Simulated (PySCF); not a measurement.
C$_{3}$H$_{9}$BBrNO (SMILES COB(Br)N(C)C), singlet, at a GFN2-xTB geometry.

Input for PySCF:
```python
from pyscf import gto, scf, mcscf
import numpy

mol = gto.Mole()
mol.atom = '''
    B    -0.12058922    0.20538310   -0.38374068
    Br    0.32113029   -1.14160266    0.90909247
    O    -0.46085576   -0.14324146   -1.64261966
    C    -0.52410486   -1.46760564   -2.11557023
    H    -1.25613129   -2.05273472   -1.55097745
    H    -0.82509220   -1.42268108   -3.16210377
    H     0.44957578   -1.96042178   -2.03758307
    N    -0.09184969    1.55442425   -0.02707570
    C     0.24931887    2.09477634    1.27133742
    C    -0.42087290    2.59262741   -0.98345106
    H     1.11229677    2.76193952    1.18451192
    H    -0.59173788    2.66971709    1.67064043
    H     0.49248698    1.30098301    1.97312987
    H    -1.27579901    3.17498464   -0.62833492
    H     0.42982614    3.26729315   -1.11491718
    H    -0.66829221    2.13627128   -1.93730858
'''
mol.basis = 'sto-3g'
mol.verbose = 4
mol.build()

mf = scf.RHF(mol)
mf.kernel()
mc = mcscf.CASCI(mf, 2, 2)
mc.fix_spin_(ss=0.0)
mc.kernel()
occ = numpy.linalg.eigvalsh(mc.fcisolver.make_rdm1(mc.ci, mc.ncas, mc.nelecas))[::-1]
ss = mc.fcisolver.spin_square(mc.ci, mc.ncas, mc.nelecas)[0]
print('natural occupations', occ.round(4), ' <S^2>', round(ss, 4))
```

Task: What does this run give for the SCF-reference dipole moment, SCF-reference Mulliken (on the basis functions themselves) charges in atom order, SCF-reference HOMO-LUMO gap, total energy, SCF-reference HOMO energy?

Result: 
The SCF-reference dipole moment comes out as 1.56 D and the SCF-reference Mulliken (on the basis functions themselves) charges in atom order comes out as B1 0.45, Br2 -0.18, O3 -0.34, C4 -0.04, H5 0.07, H6 0.08, H7 0.07, N8 -0.37, C9 -0.08, C10 -0.08, H11 0.06, H12 0.06, H13 0.08, H14 0.06, H15 0.06, H16 0.09. The SCF-reference HOMO-LUMO gap comes out as 17.35 eV, the total energy is -2814.2373 Eh and the SCF-reference HOMO energy is -7.81 eV.
